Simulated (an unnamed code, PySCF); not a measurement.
Dimer: PH3 (SMILES P) (first 4 atoms) with HI (SMILES I); geometry from B3LYP-D3(BJ)/def2-TZVP, rigid monomers moved along the line of their centres of mass till P1···H6 is 2.97 Å.
(charge 0, multiplicity 1):
```xyz
6

P     -0.496    -0.553     0.414
H     -1.848    -0.670     0.010
H     -0.162     0.400    -0.579
H     -0.054    -1.666    -0.342
I      0.647     0.021     4.831
H      0.246    -0.184     3.263
```

Counterpoise-corrected where a basis set is named; no monomer relaxation.

Correlated levels freeze the cores. Filled d and f shells under p-block atoms count as core. CBS: X⁻³ extrapolation of the correlation energy, Hartree–Fock from the larger set.

The values were computed with the unnamed code (Gaussian basis) for Hartree–Fock, density functionals and correlated methods; PySCF for the dispersion terms. Each number belongs to the level named beside it. In def2 rows elements past Kr take small-core potentials, without spin–orbit coupling.

PBE/def2-TZVPPD gives -2.06 kcal/mol for the interaction energy.

Question: Where do these levels fall relative to PBE: PBE-D3(BJ)/def2-TZVPPD, r2SCAN/def2-TZVPPD, PBE0/def2-TZVPPD, wB97M-V/def2-TZVPPD, MP2/CBS(def2-TZVPPD, def2-QZVPPD), MP2/CBS(def2-TZVPPD, def2-QZVPPD) + ΔCCSD(T)/def2-TZVPPD.

Answer: PBE-D3(BJ)/def2-TZVPPD -0.64; r2SCAN/def2-TZVPPD 0.25; PBE0/def2-TZVPPD 0.18; wB97M-V/def2-TZVPPD 0.21; MP2/CBS(def2-TZVPPD, def2-QZVPPD) -0.24; MP2/CBS(def2-TZVPPD, def2-QZVPPD) + ΔCCSD(T)/def2-TZVPPD 0.10 kcal/mol. 4 of 6 lie above PBE; the widest gap is to PBE-D3(BJ)/def2-TZVPPD.

The unnamed code is a first-principles code.
